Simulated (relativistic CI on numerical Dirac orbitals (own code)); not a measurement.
**Level scheme of Ra⁷⁸⁺**

Computed by Dirac-Coulomb-Breit CI, separate exchange-only KLI orbitals for each configuration, QED by a radiative potential, unscaled Slater integrals (own radial code, finite nucleus).

Configurations in the expansion (outside the closed core 1s2): 2s²2p⁶, 2s²2p⁵3s, 2s²2p⁵3p, 2s²2p⁵3d, 2s2p⁶3s, 2s2p⁶3p, 2s2p⁶3d, 2s²2p⁵4s, 2s²2p⁵4p, 2s²2p⁵4d, 2s²2p⁵4f, 2s²2p⁴3s², 2s²2p⁴3s3p, 2s²2p⁵5s, 2s²2p⁴3s3d, 2s²2p⁵5p, 2s²2p⁴3p², 2s²2p⁵5d, 2s²2p⁵5f, 2s²2p⁵5g, 2s2p⁶4s, 2s²2p⁴3p3d, 2s2p⁶4p, 2s2p⁶4d, 2s2p⁵3s², 2s2p⁶4f, 2s²2p⁴3d², 2s2p⁵3s3p, 2s2p⁵3s3d, 2s2p⁵3p², 2s2p⁶5s, 2s2p⁵3p3d, 2s2p⁶5p, 2s2p⁶5d, 2s2p⁶5f, 2s2p⁶5g. Levels of other configurations are missing.

```csv
No.,Configuration,Term,J,E (Ry),%,Lifetime (s),jj configuration (%)
1,2s²2p⁶,¹S,0,0.00,100,,closed (100)
2,2s²2p⁵3s,³P°,2,866.48,100,4.57e-11,2p3/2^3 3s (100)
3,2s²2p⁵3s,¹P°,1,867.30,66,2.66e-15,2p3/2^3 3s (100)
4,2s²2p⁵3p,³P,1,881.09,50,3.88e-12,2p3/2^3 3p1/2 (100)
5,2s²2p⁵3p,³D,2,881.15,50,3.63e-13,2p3/2^3 3p1/2 (100)
6,2s²2p⁵3p,³D,3,945.37,100,1.10e-13,2p3/2^3 3p3/2 (100)
7,2s²2p⁵3p,¹P,1,945.45,56,1.13e-13,2p3/2^3 3p3/2 (100)
8,2s²2p⁵3p,³P,2,946.63,67,8.21e-14,2p3/2^3 3p3/2 (100)
9,2s²2p⁵3p,¹S,0,952.05,64,8.60e-14,2p3/2^3 3p3/2 (100)
10,2s²2p⁵3d,³P°,0,960.00,100,1.56e-13,2p3/2^3 3d3/2 (100)
11,2s²2p⁵3d,³F°,3,960.75,54,1.52e-13,2p3/2^3 3d3/2 (100)
12,2s²2p⁵3d,³P°,1,960.89,61,3.20e-15,2p3/2^3 3d3/2 (99)
13,2s²2p⁵3d,³D°,2,961.62,54,1.47e-13,2p3/2^3 3d3/2 (100)
14,2s²2p⁵3d,³F°,4,974.63,100,2.43e-12,2p3/2^3 3d5/2 (100)
15,2s²2p⁵3d,¹D°,2,975.36,48,1.04e-12,2p3/2^3 3d5/2 (100)
16,2s²2p⁵3d,³D°,3,976.25,71,2.27e-12,2p3/2^3 3d5/2 (100)
17,2s²2p⁵3d,¹P°,1,978.79,62,1.72e-16,2p3/2^3 3d5/2 (99)
18,2s²2p⁵3s,³P°,0,1097.55,100,2.96e-12,2p1/2 2p3/2^4 3s (100)
19,2s²2p⁵3s,³P°,1,1097.80,66,1.03e-14,2p1/2 2p3/2^4 3s (100)
20,2s²2p⁵3p,³D,1,1111.54,74,2.72e-12,2p1/2 2p3/2^4 3p1/2 (100)
21,2s²2p⁵3p,³P,0,1116.42,64,7.85e-13,2p1/2 2p3/2^4 3p1/2 (100)
22,2s2p⁶3s,³S,1,1144.68,100,8.05e-15,2s 3s (100)
23,2s2p⁶3s,¹S,0,1148.25,100,8.57e-15,2s 3s (100)
24,2s2p⁶3p,³P°,1,1159.53,67,8.50e-16,2s 3p1/2 (100)
25,2s2p⁶3p,³P°,0,1159.64,100,8.16e-15,2s 3p1/2 (100)
26,2s²2p⁵3p,³D,2,1176.83,50,7.77e-14,2p1/2 2p3/2^4 3p3/2 (100)
27,2s²2p⁵3p,³P,1,1176.93,50,9.56e-14,2p1/2 2p3/2^4 3p3/2 (100)
28,2s²2p⁵3d,³F°,2,1191.90,75,1.42e-13,2p1/2 2p3/2^4 3d3/2 (100)
29,2s²2p⁵3d,³D°,1,1193.89,49,2.75e-16,2p1/2 2p3/2^4 3d3/2 (100)
30,2s²2p⁵3d,³P°,2,1206.44,47,6.79e-13,2p1/2 2p3/2^4 3d5/2 (100)
31,2s²2p⁵3d,³F°,3,1206.69,44,1.40e-12,2p1/2 2p3/2^4 3d5/2 (100)
32,2s2p⁶3p,³P°,2,1224.15,99,7.34e-15,2s 3p3/2 (99)
33,2s2p⁶3p,¹P°,1,1224.76,67,1.02e-15,2s 3p3/2 (100)
34,2s2p⁶3d,³D,1,1239.17,100,8.70e-15,2s 3d3/2 (100)
35,2s2p⁶3d,³D,2,1239.53,65,6.59e-15,2s 3d3/2 (99)
36,2s²2p⁵4s,³P°,2,1240.34,100,6.15e-15,2p3/2^3 4s (100)
37,2s²2p⁵4s,¹P°,1,1240.58,67,3.37e-15,2p3/2^3 4s (100)
38,2s²2p⁵4p,³P,1,1246.30,50,4.94e-15,2p3/2^3 4p1/2 (100)
39,2s²2p⁵4p,³D,2,1246.35,50,5.07e-15,2p3/2^3 4p1/2 (99)
40,2s2p⁶3d,³D,3,1253.31,100,8.55e-15,2s 3d5/2 (100)
41,2s2p⁶3d,¹D,2,1254.64,65,6.70e-15,2s 3d5/2 (99)
42,2s²2p⁵4p,³D,3,1272.70,100,1.03e-14,2p3/2^3 4p3/2 (100)
43,2s²2p⁵4p,¹P,1,1272.73,56,1.02e-14,2p3/2^3 4p3/2 (100)
44,2s²2p⁵4p,³P,2,1273.16,67,1.02e-14,2p3/2^3 4p3/2 (100)
45,2s²2p⁵4p,¹S,0,1274.97,66,1.04e-14,2p3/2^3 4p3/2 (100)
46,2s²2p⁵4d,³P°,0,1278.26,100,3.94e-15,2p3/2^3 4d3/2 (100)
47,2s²2p⁵4d,³F°,3,1278.51,53,3.94e-15,2p3/2^3 4d3/2 (100)
48,2s²2p⁵4d,³P°,1,1278.57,60,2.78e-15,2p3/2^3 4d3/2 (99)
49,2s²2p⁵4d,³D°,2,1278.83,54,3.96e-15,2p3/2^3 4d3/2 (100)
50,2s²2p⁵4d,³F°,4,1284.53,100,3.65e-15,2p3/2^3 4d5/2 (100)
51,2s²2p⁵4d,¹D°,2,1284.80,48,3.64e-15,2p3/2^3 4d5/2 (100)
52,2s²2p⁵4d,³D°,3,1285.12,71,3.67e-15,2p3/2^3 4d5/2 (100)
53,2s²2p⁵4d,¹P°,1,1286.02,63,4.21e-16,2p3/2^3 4d5/2 (99)
54,2s²2p⁵4f,³G,4,1287.64,53,1.75e-15,2p3/2^3 4f5/2 (100)
55,2s²2p⁵4f,³D,1,1287.70,100,1.68e-15,2p3/2^3 4f5/2 (100)
56,2s²2p⁵4f,³F,2,1287.89,49,1.70e-15,2p3/2^3 4f5/2 (100)
57,2s²2p⁵4f,³F,3,1287.96,50,1.74e-15,2p3/2^3 4f5/2 (100)
58,2s²2p⁵4f,³G,5,1290.39,100,1.82e-15,2p3/2^3 4f7/2 (100)
59,2s²2p⁵4f,¹D,2,1290.61,59,1.71e-15,2p3/2^3 4f7/2 (100)
60,2s²2p⁵4f,¹F,3,1290.67,43,1.78e-15,2p3/2^3 4f7/2 (100)
61,2s²2p⁵4f,³F,4,1290.73,72,1.82e-15,2p3/2^3 4f7/2 (100)
62,2s²2p⁵5s,³P°,2,1406.18,100,7.43e-15,2p3/2^3 5s (100)
63,2s²2p⁵5s,¹P°,1,1406.31,67,5.00e-15,2p3/2^3 5s (100)
64,2s²2p⁵5p,³P,1,1409.17,50,6.15e-15,2p3/2^3 5p1/2 (100)
65,2s²2p⁵5p,³D,2,1409.17,50,6.13e-15,2p3/2^3 5p1/2 (100)
66,2s²2p⁵5p,³D,3,1422.44,100,1.16e-14,2p3/2^3 5p3/2 (100)
67,2s²2p⁵5p,¹P,1,1422.46,56,1.13e-14,2p3/2^3 5p3/2 (100)
68,2s²2p⁵5p,³P,2,1422.67,67,1.16e-14,2p3/2^3 5p3/2 (100)
69,2s²2p⁵5p,¹S,0,1423.47,66,1.16e-14,2p3/2^3 5p3/2 (100)
70,2s²2p⁵5d,³P°,0,1425.17,100,5.18e-15,2p3/2^3 5d3/2 (100)
```

Energies count from the lowest computed level; ° marks odd parity; lifetimes are radiative, by E1, M1, E2, M2 decay to levels of this space only. Filled j subshells are mostly left out of the jj labels.

The mean weight of the leading LS term, summed over parents, in these 70 levels is 71 %, and that of the leading jj configuration (from the same eigenvectors) 100 %, so jj coupling describes them better and the LS labels are nominal.

At this charge energies of transitions that change n are usually good to better than 1 %, and those within a shell (Δn = 0) to a few per cent.

LS names give the leading component of a level, which can be under half, so a name can repeat, a term be missing and a line seem to break the LS rules.

The run behind this took 2.8 s of wall time on one thread (processor not recorded).
